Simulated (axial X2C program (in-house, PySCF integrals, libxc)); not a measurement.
# Curves of DsH by EOM-EA-CCSD

Calculated with an axial X2C code built on PySCF integrals: two-component X2C with atomic mean-field Coulomb and Gaunt terms, Gaussian nuclei, basis Ds dyall-acv3z, H dyall-av3z with contracted cores.

Energies in eV from the lowest point of the lowest state; states are followed by energy order within each Ω. Reference: DsH⁺, 10 electrons correlated in 92 virtual spinors with an MP2 remainder; levels at this size can be off by some tenths of an eV. Masses 281.000 and 1.008 u.

```tsv
R (Å)	(1)Ω=5/2	(1)Ω=1/2	(2)Ω=1/2
1.427	0.2139	2.4076	4.5824
1.489	0.0414	2.1534	4.3237
1.551	0.0000	2.0300	4.1986
1.621	0.0667	2.0033	4.1740
1.691	0.2178	2.0596	4.2368
1.784	0.5032	2.2166	4.4096
```

(1) Fit the curves (1)Ω=5/2, (1)Ω=1/2, (2)Ω=1/2 near their minima.

For DsH⁺ at CCSD, and between the minima:

Re = 1.553 Å, ωe = 2574.6 cm⁻¹; removing the electron costs 9.433 eV without zero-point terms.

T1 of the reference reaches 0.024 (Lee–Taylor). Curves followed by order can swap character. Number of frozen shells: Ds 6 s, 5 p, 3 d, 2 f; H none. Roots with under 60 % one-particle weight at any point are counted in the labels but not shown, and the list ends where the roots sought for some Ω run out; states that need a further excitation are missing and may lie low or lowest. Curves with a minimum but no constants failed the fit check.

Results:

(1) At EOM-EA-CCSD from DsH⁺ (the fit fixes ωe to about one per cent; ωe of higher roots by this method can be off by ten per cent):

```csv
state,Te (cm⁻¹),Re (Å),ωe (cm⁻¹)
(1)Ω=5/2,0,1.544,2639.5
(1)Ω=1/2,16140,1.604,2236.1
(2)Ω=1/2,33640,1.602,2303.8
```

Run times: 7 timed runs behind this (inputs of 2 atoms) took 20 s to 3.7 min of wall time each (median 22 s), on one thread of Intel Xeon at 2.3 GHz. The hosts were shared, so the times are rough.
